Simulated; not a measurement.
Results of a calculation; reference values are marked as such.
Task: Species: the thorium ion Th13+. Configuration: [Xe] 4f14 5d9. Level of theory: non-relativistic Kohn-Sham, LB94 model potential, spin-polarised, spherical densities, point nucleus; open shells are filled with parallel spins first (spin-orbit coupling, left out, can overturn this in heavy ions); relativity is left out, which matters for an element this heavy (a radial shooting solver on a logarithmic mesh with Libxc functionals). Some entries of the table are withheld. Estimate them.

orbital  occ.  eigenvalue (hartree)  <r^2> (bohr^2)  <r> (bohr)
1s down     1             -3542.611       0.0003766     0.01679
1s up       1             -3542.611       0.0003766     0.01679
2s up       1             -618.3094        0.005791     0.07032
2s down     1             -618.3055        0.005791     0.07032
2p up       3             -598.2619        0.004252     0.05930
2p down     3             -598.2598        0.004252     0.05929
3s up       1             -160.5296         0.03499      0.1753
3s down     1             -160.5282         0.03499      0.1753
3p up       3             -150.6992         0.03194      0.1663
3p down     3             -150.6969         0.03194      0.1663
3d up       5             -132.2690         0.02422      0.1442
3d down     5             -132.2640         0.02422      0.1442
4s up       1             -45.67215          0.1591      0.3764
4s down     1             -45.66831          0.1592      0.3764
4p up       3             -41.16261          0.1600      0.3761
4p down     3             -41.15873          0.1601      0.3762
4d up       5             -32.75740          0.1597      0.3731
4d down     5             -32.75360          0.1598      0.3732
4f up       7             -21.16312             (1)      0.3614
4f down     7             -21.16034             (2)      0.3614
5s up       1             -15.55778          0.6692      0.7748
5s down     1             -15.54457          0.6682      0.7742
5p up       3             -13.82447          0.7280      0.8068
5p down     3             -13.80948          0.7269      0.8062
5d up       5             -10.78954             (3)      0.8871
5d down     4             -10.77162             (4)      0.8865

Result: 
(1) 4f up <r^2> (bohr^2): 0.1526
(2) 4f down <r^2> (bohr^2): 0.1526
(3) 5d up <r^2> (bohr^2): 0.8860
(4) 5d down <r^2> (bohr^2): 0.8849

Run time: the calculation behind this needed 0.22 s on one thread (processor not recorded).
